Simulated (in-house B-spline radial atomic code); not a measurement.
Ionisation energies along the 23-electron series, configuration [Ar] 3d5, as differences of self-consistent energies. Dirac energy differences include first-order Breit, QED and recoil terms. NIST's values go from ground level to ground level; the uncertainty of those that are theory runs from under 0.1 % in few-electron ions to several per cent in heavy many-electron ones. Computed with a B-spline radial code for spherical atoms: Dirac-Hartree-Fock, average of the configuration, finite nuclei.

| ion | configuration after | ionisation energy (eV) | IE/(q+1)² (eV) | Breit and QED recoil part (eV) | tabulated value (eV) | tabulated kind | computed minus tabulated (eV) |
| --- | --- | --- | --- | --- | --- | --- | --- |
| Ra65+ | [Ar] 3d4 | 7455.6 | 1.7116 | -6.4847 | 7380 | tabulated theory | 76 |
| Ac66+ | [Ar] 3d4 | 7673.6 | 1.7094 | -6.7786 | 7600 | tabulated theory | 74 |
| Th67+ | [Ar] 3d4 | ? | ? | ? | ? | tabulated theory | ? |
| Pa68+ | [Ar] 3d4 | ? | ? | ? | ? | tabulated theory | ? |
| U69+ | [Ar] 3d4 | 8346.9 | 1.7034 | -7.7138 | 8260 | tabulated theory | 87 |
| Np70+ | [Ar] 3d4 | ? | ? | ? | ? | tabulated theory | ? |
| Pu71+ | [Ar] 3d4 | 8811.9 | 1.6998 | -8.3833 | 8710 | tabulated theory | 102 |
| Am72+ | [Ar] 3d4 | 9049.3 | 1.6981 | -8.7324 | 8950 | tabulated theory | 99 |
| Cm73+ | [Ar] 3d4 | 9289.9 | 1.6965 | -9.091 | 9180 | tabulated theory | 110 |
| Bk74+ | [Ar] 3d4 | 9533.8 | 1.6949 | -9.4596 | 9420 | tabulated theory | 114 |

Q: Fill in the row of Th67+.

A: ionisation energy (eV): 7894.8; IE/(q+1)² (eV): 1.7073; Breit and QED recoil part (eV): -7.0813; tabulated value (eV): 7810; computed minus tabulated (eV): 85.

Q: Fill in the row of Pa68+.

A: ionisation energy (eV): 8119.2; IE/(q+1)² (eV): 1.7054; Breit and QED recoil part (eV): -7.393; tabulated value (eV): 8040; computed minus tabulated (eV): 79.

Q: Fill in the row of Np70+.

A: ionisation energy (eV): 8577.8; IE/(q+1)² (eV): 1.7016; Breit and QED recoil part (eV): -8.0438; tabulated value (eV): 8480; computed minus tabulated (eV): 98.

Where a p, d or f electron is removed, the computed value is a mean over both j, so part of the spin-orbit splitting enters the gap to the tabulated one, beside averaging over terms, missing correlation and the tabulated value's own uncertainty.

Time and hardware: 20 timed runs behind this needed 0.31 to 2.3 s of wall time each (median 0.52 s), on one thread (processor not recorded).
